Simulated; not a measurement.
Bond length: PBE against PBE0 for 7 species with B–H bonds (Å; each level at its own relaxed geometries; where no basis is named, def2-TZVP; DFT functionals carry a dispersion term only where D3 is named).

```tsv
species	quantity	PBE	PBE0	PBE − PBE0
borazine, singlet	mean B–H bond	1.203	1.197	+0.006
BH3(HNMe2), singlet	mean B–H bond	1.220	1.215	+0.005
[B3H5N3]+, singlet	mean B–H bond	1.190	1.184	+0.006
BH3(SMe2), singlet	mean B–H bond	1.216	1.210	+0.006
[B3H4O3]+ (SMILES B1OB[OH+]BO1), singlet	mean B–H bond	1.186	1.180	+0.006
BH3(CO), singlet	mean B–H bond	1.216	1.209	+0.007
boroxine (SMILES B1OBOBO1), singlet	mean B–H bond	1.197	1.190	+0.006
```

Over these rows PBE lies above PBE0 in 7 and below it in 0. Mean signed difference +0.006 Å (median +0.006), mean absolute 0.006 Å. Range: +0.005 (BH3(HNMe2), singlet) to +0.007 (BH3(CO), singlet); nearest: BH3(HNMe2), singlet.

PBE0 is itself an approximate functional, so these are differences between two approximations. How the rows were picked: each rests on the lowest structure that PBE0 found for a species, here main-group singlets alone whose bonds of this kind lie within 0.06 Å of each other, and only if it has the bonds drawn (isomer and cluster sets apart). 7 such values of this class stand on points that pass the checks (modes over 15 cm⁻¹, clear bonding, no singlet with degenerate open orbitals and, where defined, T1 under 0.022 for singlets or 0.03 for open shells and <S²> within 0.1 of the pure value); species with a large T1 in CCSD(T) are not taken. For 7 of them PBE reaches like points (same bonds, angles within 12°, torsions within 30°, angle sums at three-coordinate atoms within 8°) that pass too. All of them are shown. Differences are taken before rounding.
